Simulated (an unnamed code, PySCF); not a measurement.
C2H6BrFSn (SMILES [CH3][Sn]([CH3])([F])[Br]), singlet, geometry from GFN2-xTB (such geometries of metal compounds can be far from the true shape) (all electrons, no relativity). Base run: PySCF with CASSCF(2,4)/STO-3G.

PySCF was given this input:
```python
from pyscf import gto, scf, mcscf
import numpy

mol = gto.M(
    atom='''
C     2.09416219   -1.37267024   -0.05592354
Sn    0.08935368   -0.48824962   -0.38329518
C    -1.83459878   -1.52483115   -0.73843611
F     0.34828954    0.51168642   -2.09448801
Br   -0.28497310    1.33522721    1.29155666
H     2.54568054   -0.88899938    0.80337397
H     1.98813534   -2.43688820    0.11594315
H     2.67555997   -1.18395296   -0.95038081
H    -2.49022764   -0.81944125   -1.23722313
H    -2.25109677   -1.82617453    0.21561733
H    -1.65366304   -2.38518399   -1.37050435
''',
    basis='sto-3g',
    verbose=4,
)

mf = scf.RHF(mol)
mf.kernel()
mc = mcscf.CASSCF(mf, 4, 2)
mc.fix_spin_(ss=0.0)
mc.kernel()
occ = numpy.linalg.eigvalsh(mc.fcisolver.make_rdm1(mc.ci, mc.ncas, mc.nelecas))[::-1]
ss = mc.fcisolver.spin_square(mc.ci, mc.ncas, mc.nelecas)[0]
print('natural occupations', occ.round(4), ' <S^2>', round(ss, 4))
```

Programs used: unnamed code, PySCF; a row that names a program was run with it.

Variants of this job, named by their change:

| change | ΔE vs base (mEh) | natural occupations | <S^2> of the state |
|---|---|---|---|
| base | 0.000 | 1.97 0.03 0.00 0.00 | 0.00 |
| code = unnamed; correction = SC-NEVPT2, all electrons | ? | - | - |
| fix_spin_ = off | 0.052 | 1.97 0.03 0.00 0.00 | 0.00 |
| correction = SC-NEVPT2 | -146.3 | 1.97 0.03 0.00 0.00 | 0.00 |
| active space = 4 electrons, 5 orbitals | -14.004 | 1.99 1.95 0.05 0.01 0.00 | 0.00 |
| orbitals = fixed (CASCI); correction = SC-NEVPT2 | -138.9 | 2.00 0.00 0.00 0.00 | 0.00 |
| orbitals = fixed (CASCI) | 15.414 | 2.00 0.00 0.00 0.00 | 0.00 |
| active space = 4 electrons, 6 orbitals | ? | ? | 0.00 |
| start = MP2 natural orbitals | ? | ? | 0.00 |
| conv_tol = 1e-5 | 0.052 | 1.97 0.03 0.00 0.00 | 0.00 |
| solver = newton | 0.052 | 1.97 0.03 0.00 0.00 | 0.00 |

Problem. Fill in the missing entries.

Solution. 
- code = unnamed; correction = SC-NEVPT2, all electrons, ΔE vs base (mEh): -150.0
- active space = 4 electrons, 6 orbitals, ΔE vs base (mEh): -24.459
- active space = 4 electrons, 6 orbitals, natural occupations: 1.97 1.95 0.05 0.03 0.00 0.00
- start = MP2 natural orbitals, ΔE vs base (mEh): -8.531
- start = MP2 natural orbitals, natural occupations: 1.95 0.05 0.00 0.00

Active orbitals are taken around the Fermi level unless the row says otherwise; CASSCF can end in different local minima, and two programs can end on different orbitals. State-averaged rows give the lowest state.

The unnamed code warned in this series: the state or the total is in doubt.
